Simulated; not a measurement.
Problem. Excited configurations of the mendelevium ion Md28+: one electron is placed in a higher orbital outside [Xe] 4f14 5d4. The ground configuration is [Xe] 4f14 5d5. All-electron calculation, Dirac Kohn-Sham, PBE, spin-unpolarised, spherical densities, finite nucleus; open shells are shared between the two j in proportion to 2j + 1; Fermi nuclear charge, rms radius 5.89 fm (estimated from 0.836 A^(1/3) + 0.57 fm). Program: a radial shooting solver on a logarithmic mesh with Libxc functionals. Excitation = E - E(ground); binding = E(ion) - E, where the ion is the core of charge +29; n* = 29/sqrt(2 binding) in atomic units. These energies are relativistic, and a one-electron ion of charge +29 with no core already has n* below n in this formula (Dirac formula, point nucleus, mean over j: 5f 4.997, 6s 5.980, 6d 5.994, 6f 5.996, 7s 6.980, 7p 6.987, 7d 6.993, 7f 6.996). The quantum defect is therefore taken as that value minus n*, so that it holds no relativistic shift of the bare ion. Eigenvalue and <r> are those of j = l + 1/2.

| outer orbital | excitation (eV) | binding (eV) | n* | quantum defect | eigenvalue (eV) | <r> (bohr) |
|---|---|---|---|---|---|---|
| 5f | 167.08 | 671.81 | 4.127 | 0.870 | -653.12 | 0.6984 |
| 6s | 180.91 | 657.99 | 4.170 | 1.810 | -645.66 | 0.9199 |
| 6d | 334.30 | 504.60 | 4.762 | 1.232 | -490.73 | 1.106 |
| 7s | 414.23 | 424.66 | 5.191 | 1.789 | -417.72 | 1.411 |
| 7p | 451.95 | 386.95 | 5.438 | 1.549 | -372.16 | 1.551 |
| 7d | 496.49 | 342.40 | 5.781 | 1.213 | -334.68 | 1.661 |
| 7f | 540.12 | 298.77 | 6.189 | 0.807 | -292.79 | 1.799 |

Estimate the row for 6f.

Solution. excitation (eV) 412.43; binding (eV) 426.46; n* 5.180; quantum defect 0.817; eigenvalue (eV) -416.15; <r> (bohr) 1.203. The Delta-SCF ionisation energy is 838.89 eV (NIST Atomic Spectra Database: 828 eV, theoretical). Self-interaction in the functional shifts the binding energies and quantum defects, so they are the method's values and not measured ones. Spin polarisation and multiplet splitting are left out, so open shells lie too high by an amount that depends on their filling. Sharing an open shell by 2j + 1 raises it above the true ground level by a part of the spin-orbit splitting, which enters the differences from NIST.

Beside tabulated values, note that spin-unpolarised runs miss the spin-polarisation part of the exchange energy of open shells.

Run times: 10 timed runs behind this took 0.14 to 0.15 s of wall time each (median 0.15 s), on one thread (processor not recorded).
